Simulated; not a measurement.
Xe III, configuration [Kr] 4d10 5s2 5p4 (the NIST ground configuration). All-electron calculation, Dirac Kohn-Sham, Wu-Cohen GGA, spin-unpolarised, spherical densities, finite nucleus; open shells fill j = l - 1/2 first; Fermi nuclear charge, rms radius 4.7859 fm. Program: a radial shooting solver on a logarithmic mesh with Libxc functionals.

Unscreened Slater integrals over Kohn-Sham orbitals (cm^-1). Large and small components are both included. Empty in this configuration: 5d3/2.

integral,value
"F0(5p3/2,5p3/2)",93511
"F2(5p3/2,5p3/2)",50637
"F0(5p3/2,5p1/2)",95250
"G2(5p3/2,5p1/2)",51325
"F0(5p3/2,5s1/2)",100720
"G1(5p3/2,5s1/2)",66473
"F0(5p3/2,4d5/2)",116840
"F2(5p3/2,4d5/2)",32645
"G1(5p3/2,4d5/2)",9836.4
"G3(5p3/2,4d5/2)",9296.8
"F0(5p3/2,5d3/2)",74162
"F2(5p3/2,5d3/2)",35502
"G1(5p3/2,5d3/2)",40587
"G3(5p3/2,5d3/2)",25149
"F0(5p1/2,5p1/2)",97126
"F0(5p1/2,5s1/2)",103060
"G1(5p1/2,5s1/2)",70003
"F0(5p1/2,4d5/2)",120860
"G3(5p1/2,4d5/2)",10479
"F0(5p1/2,5d3/2)",74893
"G1(5p1/2,5d3/2)",38557
"F0(5s1/2,5s1/2)",110560
"F0(5s1/2,4d5/2)",134910
"G2(5s1/2,4d5/2)",16445
"F0(5s1/2,5d3/2)",77117
"G2(5s1/2,5d3/2)",23914
"F0(4d5/2,4d5/2)",225090
"F2(4d5/2,4d5/2)",114090
"F4(4d5/2,4d5/2)",75853
"F0(4d5/2,5d3/2)",83331
"F2(4d5/2,5d3/2)",15286
"G2(4d5/2,5d3/2)",4003.1
"G4(4d5/2,5d3/2)",3259.6
"F0(5d3/2,5d3/2)",64049
"F2(5d3/2,5d3/2)",33833

The calculation behind this needed 0.13 s of wall time on one thread (processor not recorded).
